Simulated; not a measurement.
Isolated molecules relaxed with PBE0-D4/def2-TZVP; ΔE leaves out vibrations. CCSD(T)/CBS is the MP2 limit (def2-TZVPP, def2-QZVPP) plus CCSD(T) − MP2 in def2-TZVPP, frozen cores. Functionals use def2-TZVPP. Each species was taken in one conformer, which may not be the lowest.

`[OH][AlH][CH2]S` + `BO[SiH3]` → `B[O][AlH][CH2]S` + `O[SiH3]`  (redistribution)

```tsv
level	ΔE (kJ/mol)
ωB97M-V	-0.8
B2PLYP	-1.3
r2SCAN	-1.6
HF/CBS(def2)	-5.4
```

Question: What does CCSD(T)/CBS give? (Estimate.)

Answer: the program gave: -0.2 kJ/mol. The listed levels differ from it by -0.6, -1.1, -1.4, -5.2 kJ/mol.

Largest T1 diagnostic among the species: 0.013.

In def2-TZVPP, CCSD(T) changes the Hartree–Fock value by +5.4 kJ/mol (the triples alone add +0.9 kJ/mol) and MP2 changes it by +5.9 kJ/mol.

CCSD(T)/CBS has its own doubt, a few kJ/mol and more with outer-core shells, so smaller differences from it don't rank the levels.

Wall times of runs on species here: CCSD(T)/def2-TZVPP single point (4 runs), 5.5 s to 2 min each. They ran on 2 to 4 threads of Arm Neoverse V1 or Arm Neoverse V2 (where recorded). Some shared hosts; development build.
